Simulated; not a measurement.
System: C3H13NSi2 (charge 0, singlet). SMILES: C[SiH2]N[SiH](C)C
Coordinates optimised at B3LYP-D3(BJ)/def2-TZVP:
```xyz
19

C      2.3203     1.4413     0.1864
Si     1.7905    -0.1980    -0.5454
N      0.3762    -0.8581     0.2036
Si    -1.2961    -0.4894    -0.0763
C     -2.2584    -0.7216     1.5125
C     -1.4240     1.2670    -0.7102
H      1.5400     2.1945     0.0605
H      2.5262     1.3439     1.2543
H      3.2253     1.8097    -0.3033
H      2.8841    -1.1885    -0.3796
H      1.5408     0.0033    -1.9959
H      0.5507    -1.6439     0.8145
H     -1.8867    -1.3939    -1.1024
H     -3.3228    -0.5334     1.3532
H     -2.1594    -1.7423     1.8900
H     -1.9036    -0.0395     2.2882
H     -1.0845     1.9839     0.0403
H     -2.4613     1.5034    -0.9579
H     -0.8301     1.4134    -1.6148
```

Wanted: vertical ionisation energy (to the doublet state of charge +1; each state is the SCF solution reached for its spin), in eV. Valence correlation only, unless marked. Open shells are spin-unrestricted. No spin-orbit coupling. Non-relativistic. 

```json
[
 {"level": "HF/aug-cc-pV(T+d)Z", "program": "unnamed code", "vertical ionisation energy (eV)": "8.09"},
 {"level": "PBE/def2-TZVPD", "program": "unnamed code", "vertical ionisation energy (eV)": "8.55"},
 {"level": "r2SCAN/def2-TZVPD", "program": "unnamed code", "vertical ionisation energy (eV)": "8.68"},
 {"level": "B3LYP/def2-TZVPD", "program": "unnamed code", "vertical ionisation energy (eV)": "8.88"},
 {"level": "PBE0/def2-TZVPD", "program": "unnamed code", "vertical ionisation energy (eV)": "8.86"},
 {"level": "BHLYP/def2-TZVPD", "program": "unnamed code", "vertical ionisation energy (eV)": "8.98"},
 {"level": "CAM-B3LYP/def2-TZVPD", "program": "unnamed code", "vertical ionisation energy (eV)": "9.10"},
 {"level": "wB97M-V/def2-TZVPD", "program": "unnamed code", "vertical ionisation energy (eV)": "9.17"},
 {"level": "wB97X-V/def2-TZVPD", "program": "unnamed code", "vertical ionisation energy (eV)": "9.18"},
 {"level": "B2PLYP/def2-TZVPD", "program": "unnamed code", "vertical ionisation energy (eV)": "9.08"},
 {"level": "MP2/aug-cc-pV(D+d)Z", "program": "unnamed code", "vertical ionisation energy (eV)": "9.45"},
 {"level": "RI-MP2/aug-cc-pV(T+d)Z", "program": "unnamed code", "vertical ionisation energy (eV)": "9.63"},
 {"level": "SCS-MP2/aug-cc-pV(D+d)Z", "program": "unnamed code", "vertical ionisation energy (eV)": "9.37"},
 {"level": "CCSD/aug-cc-pV(D+d)Z", "program": "unnamed code", "vertical ionisation energy (eV)": "9.08"}
]
```
